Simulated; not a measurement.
The numbers below are computed, except where a source is named.
The europium ion Eu+, configuration [Kr] 4d10 4f7 5s1 5p6 6s1 5f1 (not the ground configuration). Level of theory: scalar-relativistic Kohn-Sham, r2SCAN, spin-unpolarised, spherical densities, finite nucleus; meta-GGA in the generalised Kohn-Sham scheme; Fermi nuclear charge, rms radius 5.1115 fm (a radial shooting solver on a logarithmic mesh with Libxc functionals).

Unscreened Slater integrals over Kohn-Sham orbitals (eV).

F0(5f,5f): 3.0213
F2(5f,5f): 1.6194
F4(5f,5f): 1.0649
F6(5f,5f): 0.78211
F0(5f,6s): 3.7721
G3(5f,6s): 0.57145
F0(5f,4f): 3.9135
F2(5f,4f): 0.17814
F4(5f,4f): 0.049430
F6(5f,4f): 0.028600
G0(5f,4f): 0.054485
G2(5f,4f): 0.046699
G4(5f,4f): 0.032039
G6(5f,4f): 0.023686
F0(5f,5p): 3.8773
F2(5f,5p): 0.35556
G2(5f,5p): 0.035528
G4(5f,5p): 0.026390
F0(6s,6s): 6.9795
F0(6s,4f): 9.0409
G3(6s,4f): 0.39540
F0(6s,5p): 8.5954
G1(6s,5p): 0.69638
F0(4f,4f): 27.765
F2(4f,4f): 12.886
F4(4f,4f): 8.0238
F6(4f,4f): 5.7555
F0(4f,5p): 18.365
F2(4f,5p): 6.5883
G2(4f,5p): 3.6896
G4(4f,5p): 2.7995
F0(5p,5p): 15.532
F2(5p,5p): 8.4056

Derived for the open shells (J is the average intra-shell exchange parameter used in DFT+U). 4f: F4/F2 = 0.623, F6/F2 = 0.447, J = (286 F2 + 195 F4 + 250 F6)/6435 = 1.039 eV. 5f: F4/F2 = 0.658, F6/F2 = 0.483, J = (286 F2 + 195 F4 + 250 F6)/6435 = 0.1346 eV.

Time and hardware: the calculation behind this took 0.18 s on one thread (processor not recorded).
